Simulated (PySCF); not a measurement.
## Unknowns

How the numbers were obtained: GIAO PBE0/pcSseg-1 shieldings, coordinates at the GFN2-xTB level, in PySCF 2.14.0 with density-fitted response routines (one computed conformer, rapidly exchanging positions averaged, no solvent model, no relativistic terms).

Scale: ¹H (31.72 ppm), ¹³C (186.93 ppm) vs TMS (reference shieldings calculated alike). Splittings of carbon signals by F and P are missing where no couplings were computed. Where no couplings were computed, multiplicities follow the n + 1 count of equivalent neighbours, and m marks all less simple cases (inequivalent or close neighbours, rings, F or P nearby). Shifts are as computed. Against solution values, carbons near 30 ppm lie about +3 ppm off and those near 130 ppm about +5 ppm. Of 1309 compounds with measured shifts, 239 miss one by over three times the rms of a fit or turn the order of signals round; such compounds aren't used in these exercises.

**Question.** C₆H₆FNSi. ¹H NMR (600 MHz, computed): δ 7.94 (m, 1H), 6.98 (t, 1H), 4.85 (m, 2H), 1.94 (m, 2H). ¹³C{¹H} NMR (computed): δ 170.1, 161.1, 122.2, 121.6, 119.8, 17.4. Give a structure.

**Answer.** SMILES N#CC1=CC[SiH2]/C1=C\F. The formula gives 5 degrees of unsaturation (1 ring in the answer). 6 carbon signals for 6 carbons: no two carbons are equivalent. Carbon types of the structure: 3 × C, 2 × CH, 1 × CH2, leaving 2 H on heteroatoms. δC 170.1, 161.1: alkene CH. δC 122.2, 121.6: fully substituted alkene carbon; as expected for a trigonal carbon in a double bond. δC 119.8: nitrile carbon; C≡N carbons fall here, among the sp2 signals but without a proton. δH 1.94: hydrogen on an allylic sp3 CH2 bonded to Si; allylic position.

This is the structure that produced the data.

**Question.** C₇H₆FNSi. ¹H NMR (500 MHz, computed): δ 7.68 (m, 1H), 7.35 (d, 1H), 6.97 (m, 1H), 5.43 (s, 1H), 4.95 (s, 2H). ¹³C{¹H} NMR (computed): δ 168.4 (CH), 167.5 (C), 149.0 (CH), 145.6 (CH), 124.5 (C), 121.4 (C), 108.2 (CH). What is it?

**Answer.** `N#C/C=C1C=C/C(=C/F)[SiH2]\1`. Rings plus π bonds: 6 (1 ring in the answer). 7 carbon signals for 7 carbons: no two carbons are equivalent. Carbon types of the structure: 3 × C, 4 × CH, leaving 2 H on heteroatoms. δC 168.4, 149.0, 145.6, 108.2: alkene CH. δC 167.5, 124.5: fully substituted alkene carbon. δC 121.4: nitrile carbon; this is the usual window of a C≡N carbon, which has no attached hydrogen. δH 7.68, 7.35, 6.97, 5.43: hydrogen on an alkene CH; a vinylic proton, deshielded by the sp2 carbon and the C=C anisotropy.

The shifts were computed for this structure.

Of two timed runs behind this (PBE0/pcSseg-1 NMR shielding; inputs of 15 to 16 atoms), the shorter took 47 s of wall time and the longer 94 s, on one thread of Arm Neoverse N1 or Arm Neoverse V1. The hosts were shared with other jobs.
